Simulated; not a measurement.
PBE against CCSD(T) for [SnI]+. Each level is taken at its own relaxed geometries (where no basis is named, def2-TZVP with def2 ECPs; correlated levels with the program's default frozen cores; DFT functionals carry a dispersion term only where D3 is named).

The structure compared is the lowest at CCSD(T) among those that both levels reach and that pass the checks made (modes over 15 cm⁻¹, clear bonding, no singlet with degenerate open orbitals and, where defined, T1 under 0.022 for singlets or 0.03 for open shells and <S²> within 0.1 of the pure value). Its geometry at CCSD(T):

```xyz
2

Sn    -0.8268    -0.6859    -0.7255
I      0.8268     0.6859     0.7255
```
Charge +1, spin multiplicity 1.

```json
[
 {"quantity": "mean I–Sn bond of the singlet (Å)", "HF/STO-3G": "2.596", "PBE": "2.620", "r2SCAN": "2.596", "B3LYP (VWN5)": "2.618", "PBE0": "2.592", "CCSD(T)": "2.593", "PBE − CCSD(T)": "+0.028"},
 {"quantity": "highest mode of the singlet (cm⁻¹)", "HF/STO-3G": "276", "PBE": "231", "r2SCAN": "241", "B3LYP (VWN5)": "234", "PBE0": "243", "CCSD(T)": "243", "PBE − CCSD(T)": "-12"}
]
```

Singlets are restricted at CCSD(T). Singlets are unrestricted at HF/STO-3G, PBE, r2SCAN, B3LYP (VWN5), PBE0. CCSD(T) started from a stationary point reached with PBE0/def2-TZVP with def2 ECPs. Multiplicity 3 is left out (a loose contact at CCSD(T)). 

CCSD(T) is a level with limits of its own, so these are differences from it and not errors. Differences are taken before rounding.
Spin–orbit coupling is left out, which matters for heavy atoms.
HF/STO-3G: All electrons are treated without relativity.
CCSD(T): Frozen orbitals beyond the core potentials: 8.
Bonds are judged by distance (1.2 times the sum of covalent radii, 1.32 for bridging hydrogen, 1.5 where pieces are held stiffly; atoms across a flat four-ring of two O, N, S or halogen bridges, and doubly bridged s-block atoms, are not joined).
